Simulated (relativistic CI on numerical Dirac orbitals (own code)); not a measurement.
# Md4+: 5f valence photoemission

Computed with this model: Dirac-Coulomb-Breit CI, KLI orbitals optimised for each configuration, model QED, valence Slater integrals scaled by 0.8, multiplet model of photoemission in the sudden approximation; configurations [Rn] 5f11 → [Rn] 5f10; 80 K; Lorentzian 0.14 eV and Gaussian 0.3 eV FWHM. Energies are those of the free ion, without screening or charge transfer. The energies are binding energies and can lie tens of eV above those of solids. S is read from ⟨S²⟩ = S(S + 1).

Field parameters in Wybourne normalisation; cubic f-shell fields have B⁴₄ = √(5/14) B⁴₀ and B⁶₄ = −√(7/2) B⁶₀. The field is a parameter set, without covalency.

free ion: ground-state S = 1.41, centroid 59.00 eV. Peaks (eV, height): 56.4 (100), 58.3 (51), 59.4 (52), 59.7 (42), 60.3 (76), 61.0 (62), 61.8 (7).

D3d, B20 = 3470, B40 = 1970, B43 = 3690, B60 = 1560, B63 = 2290, B66 = -40 cm⁻¹: ground-state S = 1.41, centroid 59.00 eV. Peaks (eV, height): 56.4 (100), 58.4 (49), 59.4 (56), 60.3 (67), 61.0 (50).

C2v, B20 = -2560, B22 = -880, B40 = -2490, B42 = -1440, B44 = 1360, B60 = 2260, B62 = -880, B64 = -1100, B66 = -320 cm⁻¹: ground-state S = 1.41, centroid 59.00 eV. Peaks (eV, height): 56.5 (100), 58.0 (40), 58.4 (49), 59.4 (54), 60.3 (70), 60.9 (57).

D3d, B20 = 970, B40 = 620, B43 = 4080, B60 = 1400, B63 = -1600, B66 = -830 cm⁻¹: ground-state S = 1.41, centroid 59.00 eV. Peaks (eV, height): 56.4 (100), 58.4 (49), 59.4 (55), 60.3 (73), 61.0 (53).

D3h, B20 = 3900, B40 = 90, B60 = -80, B66 = 1960 cm⁻¹: ground-state S = 1.41, centroid 59.00 eV. Peaks (eV, height): 56.4 (100), 58.4 (51), 59.4 (55), 60.3 (70), 60.9 (55).

Oh, B40 = -6140, B60 = 2550 cm⁻¹: ground-state S = 1.42, centroid 59.01 eV. Peaks (eV, height): 56.5 (100), 58.5 (57), 59.5 (60), 60.5 (68), 61.1 (46).

Strongest unbroadened transitions for D3d, B20 = 970, B40 = 620, B43 = 4080, B60 = 1400, B63 = -1600, B66 = -830 cm⁻¹:

```tsv
Energy (eV)	Relative strength
56.40	100.0
56.41	55.1
56.45	34.0
56.48	46.6
56.49	44.9
56.50	61.4
57.95	58.3
57.98	32.9
58.32	32.8
58.55	34.4
59.41	54.7
59.45	30.0
60.25	64.8
60.26	35.0
60.34	58.5
61.00	40.9
61.01	63.2
61.02	32.6
```
